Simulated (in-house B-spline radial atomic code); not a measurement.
Ionisation energies along the 22-electron series, configuration 1s2 2s2 2p6 3s2 3p6 3d3/2(4), as differences of self-consistent energies. Dirac energy differences include first-order Breit, QED and recoil terms. NIST's values go from ground level to ground level; the uncertainty of those that are theory runs from under 0.1 % in few-electron ions to several per cent in heavy many-electron ones. Computed with a B-spline radial code for spherical atoms: Dirac-Hartree-Fock, jj configuration that fills j = l - 1/2 first, finite nuclei.

For ions that NIST doesn't list, the configuration is carried over from the isoelectronic series.

A number in brackets counts the electrons of a j subshell.

```tsv
ion	configuration after	ionisation energy (eV)	IE/(q+1)² (eV)	-ε less Coulomb ΔSCF (eV)	Breit and QED recoil part (eV)
Rg89+	[Ar] 3d3/2(3)	13806.1	1.7045	2.7303	-22.114
Cn90+	[Ar] 3d3/2(3)	14114.2	1.7044	2.7362	-22.863
Fl92+	[Ar] 3d3/2(3)	?	?	?	?
Mc93+	[Ar] 3d3/2(3)	15061.1	1.7045	2.7539	-25.207
Lv94+	[Ar] 3d3/2(3)	15384.3	1.7046	2.7598	-26.02
Ts95+	[Ar] 3d3/2(3)	?	?	?	?
Og96+	[Ar] 3d3/2(3)	16042.2	1.705	2.7714	-27.695
```

(1) Fill in the row of Fl92+.

(2) Fill in the row of Ts95+.

Answers

(1) ionisation energy (eV): 14741.7; IE/(q+1)² (eV): 1.7044; -ε less Coulomb ΔSCF (eV): 2.748; Breit and QED recoil part (eV): -24.409.

(2) ionisation energy (eV): 15711.3; IE/(q+1)² (eV): 1.7048; -ε less Coulomb ΔSCF (eV): 2.7656; Breit and QED recoil part (eV): -26.849.

Run times: 14 timed runs behind this needed 0.17 to 0.33 s of wall time each (median 0.27 s), on one thread (processor not recorded).
